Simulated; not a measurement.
The numbers below are computed, except where a source is named.
Species: Cn I. Configuration: [Rn] 5f14 6d8 7s2 7p2 (a chosen configuration; the ground configuration is not known). Code: a radial shooting solver on a logarithmic mesh with Libxc functionals. Model: scalar-relativistic Kohn-Sham, LDA (Slater exchange, Perdew-Wang correlation), spin-polarised, spherical densities, finite nucleus; open shells are filled with parallel spins first (spin-orbit coupling, left out, can overturn this in heavy ions); Fermi nuclear charge, rms radius 6.07 fm (estimated from 0.836 A^(1/3) + 0.57 fm).

Radial electron density D(r) = 4 pi r^2 rho(r):

```
   r/bohr * D(r) (the largest magnitude, 231, reaches the edge; | marks zero)
 0.001934 |                           *
 0.002685 |                                  *
 0.003727 |                                       *
 0.005173 |                                         *
 0.007124 |                                       *
  0.00989 |                                   *
  0.01373 |                                   *
  0.01906 |                                          *
  0.02646 |                                                     *
  0.03644 |                                                     *
  0.05058 |                                            *
  0.07021 |                                                *
  0.09747 |                                                      *
   0.1342 |                                        *
   0.1863 |                                        *
   0.2587 |                                    *
   0.3591 |                  *
   0.4945 |                 *
   0.6865 |            *
   0.9529 |      *
    1.323 |   *
    1.822 | *
    2.529 |*
    3.511 *
    4.873 *
    6.711 *
    9.316 *
    12.93 *
```

D(r) has 5 maxima, at r = 0.00526, 0.0310, 0.0907, 0.213, 0.491 bohr, and minima at 0.0122, 0.0552, 0.155, 0.405 bohr, inside which lie 1.77, 10.50, 30.36, 62.79 electrons.

Run time: the run behind this needed 0.61 s of wall time on one thread (processor not recorded).
